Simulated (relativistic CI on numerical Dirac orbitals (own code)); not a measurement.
Calculated levels, Md2+

Computed by Dirac-Coulomb-Breit CI, separate exchange-only KLI orbitals for each configuration, model QED (radiative potential, 1s self-energy scaled to tabulated hydrogen-like ionisation energies), valence Slater integrals scaled by 0.8 (own radial code, finite nucleus).

Configurations in the expansion (outside the closed core [Rn]): 5f¹³.

The lowest level is 5f¹³ ²F°7/2, with 100 % of that term; Hund's rules for 5f¹³ give ²F° with J = 7/2, in agreement.

```
No.  Configuration  Term    J  E (cm⁻¹)    %  Lifetime (s)   jj configuration (%)
  1           5f¹³   ²F°  7/2       0.0  100                        5f7/2^7 (100)
  2           5f¹³   ²F°  5/2   15839.2  100      1.64e-02  5f5/2^5 5f7/2^8 (100)
```

Energies count from the lowest computed level; ° marks odd parity; lifetimes are radiative, by E1, M1, E2, M2, E3 decay to levels of this space only. Filled j subshells are mostly left out of the jj labels.

The mean weight of the leading LS term, summed over parents, in these 2 levels is 100 %, and that of the leading jj configuration (from the same eigenvectors) 100 %.

One configuration and one scale for all Slater integrals: terms of lower spin can come out thousands of cm⁻¹ low, and their order can be wrong.

Time and hardware: the run behind this took 0.25 s of wall time on one thread (processor not recorded).
